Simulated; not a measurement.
Born–Oppenheimer molecular dynamics of AsH$_{5}$OSi (8 atoms, charge 0, multiplicity 1). It starts at the highest image of a converged band. Of that band: Neighbouring images differ by up to 1.5 eV, so the band resolves the path poorly. A vibrational analysis at the climbing image gives one clearly imaginary mode, 1267i cm⁻¹: a first-order saddle point.

These are results of RKS PBE/def2-SVP, not measurements.

| Property | Result |
| --- | --- |
| ensemble | NVE (velocity Verlet) |
| time step | 0.5 fs |
| steps asked | 200 |
| starting velocities drawn for | 100 K |
| seed | 8118 |

Frames 1 fs apart, positions in Å, forces in eV/Å.

Velocities at 30.0 fs (Å/ps):

```
O -0.38 -3.43 -5.46
As 0.29 1.21 3.01
Si -0.68 0.88 -2.21
H 3.68 -49.41 -32.31
H 4.68 -10.20 -54.02
H -6.95 8.99 6.62
H -0.17 -13.17 15.18
H 2.23 3.49 -11.15
```

```xyz
8
Properties=species:S:1:pos:R:3:forces:R:3 time_fs=30.0 energy_less_start_eV=-0.387 T=598
O -1.149 0.134 -1.900 -2.01 -0.60 -1.62
As -0.572 0.835 -0.570 3.75 1.00 3.40
Si 0.625 -0.770 0.852 0.35 0.20 -1.15
H -0.647 1.527 0.893 -2.08 0.23 -0.51
H 0.375 2.046 -0.845 0.04 -0.45 -0.42
H 1.359 -0.070 1.960 -0.13 0.12 0.05
H 1.631 -1.332 -0.116 0.02 -0.45 0.28
H -0.393 -1.734 1.388 0.06 -0.06 -0.04
8
Properties=species:S:1:pos:R:3:forces:R:3 time_fs=31.0 energy_less_start_eV=-0.454 T=684
O -1.150 0.131 -1.906 -1.87 -0.47 -1.18
As -0.572 0.837 -0.566 3.64 0.58 2.24
Si 0.624 -0.769 0.849 0.49 0.29 -1.03
H -0.654 1.479 0.859 -2.12 0.57 -0.04
H 0.379 2.034 -0.900 -0.02 -0.46 -0.20
H 1.352 -0.061 1.967 -0.18 0.05 -0.03
H 1.631 -1.347 -0.099 0.08 -0.45 0.22
H -0.391 -1.731 1.377 -0.04 -0.11 0.02
8
Properties=species:S:1:pos:R:3:forces:R:3 time_fs=32.0 energy_less_start_eV=-0.519 T=769
O -1.152 0.127 -1.913 -1.68 -0.31 -0.70
As -0.571 0.838 -0.563 3.46 0.07 0.88
Si 0.624 -0.768 0.846 0.61 0.36 -0.90
H -0.680 1.437 0.824 -2.12 0.93 0.54
H 0.384 2.017 -0.958 -0.07 -0.45 0.04
H 1.342 -0.051 1.974 -0.21 -0.02 -0.10
H 1.632 -1.367 -0.080 0.14 -0.43 0.17
H -0.389 -1.729 1.366 -0.12 -0.16 0.07
8
Properties=species:S:1:pos:R:3:forces:R:3 time_fs=33.0 energy_less_start_eV=-0.587 T=857
O -1.155 0.123 -1.919 -1.47 -0.14 -0.21
As -0.569 0.839 -0.559 3.25 -0.48 -0.49
Si 0.623 -0.767 0.843 0.68 0.40 -0.75
H -0.727 1.403 0.795 -2.10 1.25 1.09
H 0.388 1.996 -1.016 -0.11 -0.39 0.29
H 1.331 -0.041 1.979 -0.23 -0.08 -0.16
H 1.634 -1.390 -0.060 0.16 -0.38 0.12
H -0.388 -1.728 1.355 -0.18 -0.17 0.11
8
Properties=species:S:1:pos:R:3:forces:R:3 time_fs=34.0 energy_less_start_eV=-0.681 T=978
O -1.159 0.118 -1.927 -1.25 0.03 0.27
As -0.567 0.841 -0.556 2.99 -0.97 -1.57
Si 0.623 -0.766 0.840 0.71 0.39 -0.62
H -0.794 1.381 0.775 -2.03 1.43 1.36
H 0.391 1.972 -1.070 -0.14 -0.30 0.53
H 1.317 -0.032 1.984 -0.23 -0.13 -0.19
H 1.638 -1.417 -0.039 0.16 -0.31 0.09
H -0.388 -1.729 1.346 -0.21 -0.15 0.12
8
Properties=species:S:1:pos:R:3:forces:R:3 time_fs=35.0 energy_less_start_eV=-0.819 T=1156
O -1.164 0.114 -1.934 -1.01 0.21 0.72
As -0.565 0.842 -0.552 2.61 -1.30 -2.11
Si 0.624 -0.764 0.837 0.68 0.33 -0.50
H -0.880 1.373 0.769 -1.85 1.38 1.16
H 0.393 1.944 -1.120 -0.14 -0.16 0.73
H 1.302 -0.024 1.986 -0.20 -0.15 -0.19
H 1.643 -1.448 -0.017 0.12 -0.21 0.08
H -0.391 -1.732 1.338 -0.20 -0.09 0.11
8
Properties=species:S:1:pos:R:3:forces:R:3 time_fs=36.0 energy_less_start_eV=-0.978 T=1359
O -1.169 0.110 -1.940 -0.77 0.37 1.13
As -0.562 0.843 -0.549 2.02 -1.47 -2.13
Si 0.624 -0.763 0.833 0.60 0.21 -0.40
H -0.984 1.378 0.773 -1.47 1.12 0.52
H 0.393 1.915 -1.162 -0.12 0.01 0.89
H 1.284 -0.018 1.986 -0.16 -0.15 -0.16
H 1.649 -1.480 0.006 0.06 -0.09 0.08
H -0.396 -1.735 1.331 -0.15 -0.01 0.08
8
Properties=species:S:1:pos:R:3:forces:R:3 time_fs=37.0 energy_less_start_eV=-1.099 T=1514
O -1.175 0.107 -1.946 -0.53 0.52 1.48
As -0.559 0.844 -0.546 1.23 -1.53 -1.90
Si 0.625 -0.761 0.829 0.48 0.05 -0.30
H -1.102 1.394 0.783 -0.91 0.75 -0.26
H 0.392 1.886 -1.196 -0.06 0.20 0.97
H 1.265 -0.013 1.986 -0.10 -0.14 -0.11
H 1.656 -1.513 0.030 -0.01 0.05 0.08
H -0.402 -1.738 1.324 -0.10 0.09 0.04
8
Properties=species:S:1:pos:R:3:forces:R:3 time_fs=38.0 energy_less_start_eV=-1.140 T=1567
O -1.181 0.103 -1.951 -0.28 0.65 1.78
As -0.556 0.844 -0.544 0.34 -1.56 -1.69
Si 0.625 -0.760 0.825 0.35 -0.13 -0.20
H -1.229 1.417 0.790 -0.28 0.38 -0.91
H 0.391 1.859 -1.221 0.02 0.39 0.99
H 1.245 -0.009 1.984 -0.03 -0.10 -0.04
H 1.663 -1.546 0.055 -0.09 0.19 0.08
H -0.409 -1.741 1.318 -0.03 0.19 -0.01
8
Properties=species:S:1:pos:R:3:forces:R:3 time_fs=39.0 energy_less_start_eV=-1.098 T=1514
O -1.188 0.100 -1.955 -0.05 0.74 2.02
As -0.553 0.845 -0.541 -0.52 -1.59 -1.61
Si 0.626 -0.758 0.821 0.21 -0.32 -0.10
H -1.358 1.443 0.788 0.32 0.07 -1.32
H 0.390 1.835 -1.237 0.12 0.56 0.96
H 1.224 -0.007 1.981 0.04 -0.06 0.04
H 1.669 -1.577 0.080 -0.14 0.32 0.06
H -0.416 -1.741 1.312 0.02 0.27 -0.05
8
Properties=species:S:1:pos:R:3:forces:R:3 time_fs=40.0 energy_less_start_eV=-1.001 T=1389
O -1.194 0.097 -1.958 0.17 0.82 2.21
As -0.550 0.845 -0.539 -1.29 -1.62 -1.65
Si 0.627 -0.757 0.817 0.08 -0.49 0.00
H -1.484 1.470 0.774 0.83 -0.16 -1.51
H 0.390 1.817 -1.243 0.22 0.71 0.89
H 1.204 -0.005 1.979 0.11 -0.02 0.12
H 1.673 -1.604 0.106 -0.18 0.42 0.02
H -0.423 -1.740 1.305 0.06 0.33 -0.08
8
Properties=species:S:1:pos:R:3:forces:R:3 time_fs=41.0 energy_less_start_eV=-0.882 T=1237
O -1.200 0.095 -1.959 0.37 0.87 2.34
As -0.548 0.845 -0.537 -1.92 -1.64 -1.79
Si 0.628 -0.755 0.813 -0.03 -0.59 0.12
H -1.603 1.496 0.745 1.22 -0.31 -1.52
H 0.392 1.806 -1.241 0.30 0.81 0.81
H 1.185 -0.003 1.978 0.17 0.02 0.17
H 1.676 -1.628 0.132 -0.19 0.49 -0.03
H -0.430 -1.734 1.297 0.07 0.35 -0.09
```

Of the whole run (100 fs, mean temperature of the second half 1149 K): The conserved energy stayed within 0.41 meV per atom of its start (net change 0.025 meV per atom), so the integration is sound. The system heated up, since it started high on the potential surface and ran downhill. A run of 0.1 ps of so small a system gives no equilibrium averages. The orbitals stay closed-shell, which can raise the energy where a bond breaks towards radicals; this wasn't checked here.

The run took 97 s on 2 threads of AMD EPYC 9R45 96-Core Processor (Zen 5), with other jobs on the host, peak memory 0.14 GiB.
